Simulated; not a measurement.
Reactions of `[NH2][Sc]([O][SiH3])[O][SiH3]`.

Gas-phase electronic energies from the program, PBE0-D4/def2-TZVP geometries. CCSD(T)/CBS is the MP2 limit (def2-TZVPP, def2-QZVPP) plus CCSD(T) − MP2 in def2-TZVPP, frozen cores. DFT in def2-TZVPP. B3LYP here is the variant with VWN-RPA as its local correlation; programs differ in this. For Br, Ga, Ge, Sc, Se outer-core shells are correlated without core-valence functions, which leaves a few kJ/mol of doubt a bond. Scalar relativity is left out up to krypton. One conformer a species, not always the lowest.

```json
{"reaction": "`[NH2][Sc]([O][SiH3])[O][SiH3]` + `OB(O)Cl` → `OB(Cl)O[SiH3]` + `[NH2][Sc]([OH])[O][SiH3]`", "CCSD(T)/CBS(def2) (kcal/mol)": "5.8"}
{"reaction": "`[NH2][Sc]([O][SiH3])[O][SiH3]` + `[OH][Sc]([F])[Cl]` → `[F][Sc]([Cl])[O][SiH3]` + `[NH2][Sc]([OH])[O][SiH3]`", "CCSD(T)/CBS(def2) (kcal/mol)": "0.6"}
{"reaction": "`[NH2][Sc]([O][SiH3])[O][SiH3]` + `[CH3][Ga]([CH3])[OH]` → `[CH3][Ga]([CH3])[O][SiH3]` + `[NH2][Sc]([OH])[O][SiH3]`", "CCSD(T)/CBS(def2) (kcal/mol)": "2.0"}
{"reaction": "`[NH2][Sc]([O][SiH3])[O][SiH3]` + `N[SiH](F)Br` → `F[SiH](Br)N[SiH3]` + `[NH2][Sc]([OH])[O][SiH3]`", "CCSD(T)/CBS(def2) (kcal/mol)": "14.0"}
{"reaction": "`[NH2][Sc]([O][SiH3])[O][SiH3]` + `NB[SeH]` → `[SiH3]NB[SeH]` + `[NH2][Sc]([OH])[O][SiH3]`", "CCSD(T)/CBS(def2) (kcal/mol)": "?"}
{"reaction": "`[NH2][Sc]([O][SiH3])[O][SiH3]` + `B[CH2][GeH2][Cl]` → `[SiH3][O][Sc]([Cl])[O][SiH3]` + `B[CH2][GeH2][NH2]`", "CCSD(T)/CBS(def2) (kcal/mol)": "?"}
```

Task: Fill in the missing values. (Best estimate.)

Result: Computed: `[NH2][Sc]([O][SiH3])[O][SiH3]` + `NB[SeH]` → `[SiH3]NB[SeH]` + `[NH2][Sc]([OH])[O][SiH3]`: +16.6 kcal/mol; `[NH2][Sc]([O][SiH3])[O][SiH3]` + `B[CH2][GeH2][Cl]` → `[SiH3][O][Sc]([Cl])[O][SiH3]` + `B[CH2][GeH2][NH2]`: -10.5 kcal/mol.

Largest T1 diagnostic: 0.016, for `[OH][Sc]([F])[Cl]`.

Wall-clock times of runs on species here (5 to 14 atoms): PBE0-D4/def2-TZVPP single point (15 runs), 1.9 to 26 s each on 2 to 4 threads, plus one NVIDIA H100 GPU for 4 of the runs; PBE0-D4/def2-TZVP vibrational analysis (12 runs), 45 s to 11 min each on 2 to 4 threads, plus one NVIDIA H100 GPU for 5 of the runs. They ran on various AMD EPYC, Arm Neoverse and Intel Xeon processors (where recorded). Some hosts and some GPUs were shared, so the times are rough. The program was a development build.
